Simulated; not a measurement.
Species: Rg I. Configuration: [Rn] 5f14 6d9.5 7s1 7d0.5 (fractional occupations, a model configuration). Calculated with a radial shooting solver on a logarithmic mesh with Libxc functionals: scalar-relativistic Kohn-Sham, PBE, spin-polarised, spherical densities, finite nucleus; open shells are filled with parallel spins first (spin-orbit coupling, left out, can overturn this in heavy ions); Fermi nuclear charge, rms radius 6.05 fm (estimated from 0.836 A^(1/3) + 0.57 fm).

X-ray form factor f0, the Fourier transform of the density (f0(0) = 111):

sin(theta)/lambda (1/angstrom),f0 (electrons)
0.05,109.160
0.1,105.653
0.15,100.758
0.2,95.353
0.25,89.982
0.3,84.902
0.4,75.877
0.5,68.265
0.6,61.821
0.8,51.624
1,44.102
1.25,37.296
1.5,32.245
2,24.464

Run time: the calculation behind this took 1.4 s on one thread (processor not recorded).
